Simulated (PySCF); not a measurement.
An excited-state job on `[SiH2]([GeH3])C=O`.

Method: TDDFT PBE0/def2-SVPD, vertical, gas phase, core orbitals frozen in the response (PySCF 2.14.0, density-fitted response routines). Geometry: GFN2-xTB. The input is one job of a driver script: a line of settings, then coordinates in Å.

Command:
```bash
OMP_NUM_THREADS=1 python probes_run.py task.json out
```

Input:
```
{"job": {"kind": "uv", "xc": "PBE0", "basis": "def2-SVPD", "nstates": 8, "ntriplets": 3}, "charge": 0, "multiplicity": 1}
O      1.130619    -1.678394    -0.137366
C      1.633238    -0.583686    -0.199234
Si     0.497332     0.956833    -0.065612
Ge    -1.511085    -0.201153     0.183700
H      2.729776    -0.496820    -0.331951
H      0.682402     1.742305    -1.288801
H      0.972212     1.754668     1.068162
H     -1.849903    -1.084483    -0.971933
H     -1.555184    -1.083406     1.388366
H     -2.720526     0.678790     0.332140
```

Output:
```
coarse grid: 39024 points
cycle   1  E = -2482.3455399582  dE = -3.064e-01  |g| = 7.401e-01  |ddm| = 3.563e+00
cycle   2  E = -2481.9401788227  dE =  4.054e-01  |g| = 1.582e+00  |ddm| = 2.070e+00
cycle   3  E = -2482.4454144741  dE = -5.052e-01  |g| = 1.558e-01  |ddm| = 1.630e+00
cycle   4  E = -2482.4483894780  dE = -2.975e-03  |g| = 5.226e-02  |ddm| = 1.610e-01
cycle   5  E = -2482.4487367224  dE = -3.472e-04  |g| = 6.249e-03  |ddm| = 5.048e-02
cycle   6  E = -2482.4487449108  dE = -8.188e-06  |g| = 1.565e-03  |ddm| = 9.190e-03
final grid: 79616 points
cycle   7  E = -2482.4487467632  dE =  1.374e-06  |g| = 3.137e-03  |ddm| = 6.214e-03
cycle   8  E = -2482.4487397197  dE =  7.043e-06  |g| = 6.787e-03  |ddm| = 7.241e-03
cycle   9  E = -2482.4487487370  dE = -9.017e-06  |g| = 1.938e-04  |ddm| = 4.907e-03
cycle  10  E = -2482.4487487443  dE = -7.250e-09  |g| = 2.738e-05  |ddm| = 2.424e-04
cycle  11  E = -2482.4487487445  dE = -1.651e-10  |g| = 7.340e-06  |ddm| = 4.281e-05
converged SCF energy = -2482.4487487445

Static polarisability (au): isotropic 75.366, principal 61.371 76.489 88.239

Singlet excitations
state   eV       nm        f      main configurations
  1   3.2868    377.2   0.00030   H->L 0.98
  2   5.6993    217.5   0.00157   H-1->L 0.99
  3   5.7967    213.9   0.02277   H->L+1 0.97
  4   6.3536    195.1   0.00003   H->L+2 0.97
  5   6.4390    192.6   0.01375   H->L+3 0.93
  6   6.6010    187.8   0.00055   H-2->L 0.99
  7   6.6705    185.9   0.00380   H-3->L 0.97
  8   6.9683    177.9   0.05832   H->L+4 0.90

Triplet excitations (Tamm-Dancoff, eV): 2.5518 5.4290 5.5133
```

The SCF starts on a coarse grid where the log names one; the energy can jump when the final grid takes over, and dE then counts from the start density on the new grid. H and L stand for HOMO and LUMO; the number after each pair is its weight.

Task: Which computed singlet has the largest oscillator strength, and what do all of them sum to?

Result: State 8 at 6.97 eV (178 nm), f = 0.058; the 8 states sum to 0.101.

Summary of the converged run: HOMO -7.27 eV, LUMO -1.76 eV; lowest singlet 3.29 eV; lowest triplet 2.55 eV (Tamm–Dancoff); mean polarisability 75.4 au.

 The PBE0/def2-SVPD calculation is non-relativistic and has no spin–orbit coupling, an omission that weighs most on germanium.

Hardware: an Arm Neoverse N1 with one thread, shared host with 64 logical CPUs at a one-minute load of 60. Cost: 27 s, 0.62 GiB resident at most.

One conformer stands for the species.
Labels such as C1 count atoms from 1, the log's own numbers from 0.
